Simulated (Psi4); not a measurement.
AlI3 (SMILES [I][Al]([I])[I]), singlet, geometry from GFN2-xTB (such geometries of metal compounds can be far from the true shape) (core potentials on I), with bond 3-1 at 2.2 times its length. The run is restricted Hartree–Fock, which keeps all electrons paired. At so long a bond this forces in too much ionic character, so the energy and dipole moment aren't those of the true ground state.

Psi4 was given this input:
```
memory 2 GB

molecule {
0 1
  Al   -0.00000000   -0.00000000   -0.00000000
  I    -2.05711704   -1.44131268   -0.05276184
  I     0.01450709    4.89074879   -2.57486803
  I     2.05052292   -0.78175495    1.22315640
}

set basis def2-sv(p)
set stability_analysis check
set scf_type pk

energy('scf')
print_variables()
```

Question: What does this run give for the nuclear repulsion energy, number of basis functions, dipole moment, total energy?

Answer: 
```
Property                           Value
-------------------------  -------------
nuclear repulsion energy     336.8849 Eh
number of basis functions             96
dipole moment                    11.75 D
total energy               -1131.8056 Eh
```
